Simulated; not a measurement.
All-electron atom: the neptunium ion Np3+ in [Rn] 5f4.

Method: Dirac Kohn-Sham, PBE, spin-unpolarised, spherical densities, finite nucleus; open shells fill j = l - 1/2 first; Fermi nuclear charge, rms radius 5.7436 fm; computed with a radial shooting solver on a logarithmic mesh with Libxc functionals.

Energy parts (eV):
part                       energy
total                  -785285.48
kinetic                 965888.98
electron-nucleus      -2028292.69
Hartree                 290383.75
exchange-correlation    -13265.51

Orbitals (lengths in bohr, moments of r in powers of bohr; <r^-3> diverges for s and p1/2):
orbital  occ.  eigenvalue (eV)      <r^2>      <r>   <1/r>  <r^-3>
1s1/2       2        -118757.7  0.0002542  0.01344   124.8       -
2s1/2       2        -22291.52   0.003737  0.05562   31.65       -
2p1/2       2        -21527.49   0.002565  0.04494   31.64       -
2p3/2       4        -17488.88   0.003729  0.05531   23.08   36750
3s1/2       2        -5664.773    0.02417   0.1448   11.51       -
3p1/2       2        -5311.801    0.02167   0.1359   11.42       -
3p3/2       4        -4378.669    0.02778   0.1546   9.158    9159
3d3/2       4        -3812.944    0.02081   0.1332   9.062    1632
3d5/2       6        -3624.680    0.02244   0.1387   8.610    1248
4s1/2       2        -1470.168     0.1119   0.3146   4.934       -
4p1/2       2        -1309.527     0.1113   0.3126   4.827       -
4p3/2       4        -1064.929     0.1386   0.3493   4.049    2430
4d3/2       4        -807.3819     0.1377   0.3456   3.870   407.0
4d5/2       6        -762.5252     0.1463   0.3566   3.712   302.8
4f5/2       6        -423.9191     0.1392   0.3448   3.449   75.20
4f7/2       8        -412.1201     0.1434   0.3502   3.389   70.28
5s1/2       2        -346.2707     0.4781   0.6539   2.196       -
5p1/2       2        -283.2383     0.5181   0.6792   2.085       -
5p3/2       4        -224.6315     0.6454   0.7583   1.796   579.9
5d3/2       4        -131.8874     0.8149   0.8470   1.574   80.57
5d5/2       6        -123.1688     0.8697   0.8750   1.514   59.06
6s1/2       2         -72.3083      2.301    1.436  0.9282       -
6p1/2       2         -53.8519      2.848    1.594  0.8264       -
6p3/2       4         -44.0149      3.674    1.812  0.7108   94.13
5f5/2       4         -27.1958      2.177    1.340  0.9895   6.712
5f7/2       0         -26.2002      2.292    1.374  0.9649   6.110
6d3/2       0         -22.9367      6.895    2.468  0.5119   8.043
7s1/2       0         -22.1238      11.62    3.238  0.3936       -
6d5/2       0         -22.0764      7.377    2.554  0.4930   5.837
7p1/2       0         -17.5027      15.17    3.698  0.3438       -
7p3/2       0         -15.6324      18.34    4.066  0.3118   19.03

The highest occupied level is 5f5/2 at -27.196 eV. For comparison, the ionisation energy in NIST's Atomic Spectra Database is 33.8 eV (semi-empirical). In exact Kohn-Sham theory the highest level is minus the ionisation energy, but local and semilocal functionals leave it too shallow, through self-interaction and a potential that decays too fast; potentials with the right tail come closer.

Beside tabulated values, note that spin-unpolarised runs miss the spin-polarisation part of the exchange energy of open shells.

Timing: the calculation behind this needed 0.16 s of wall time on one thread (processor not recorded).
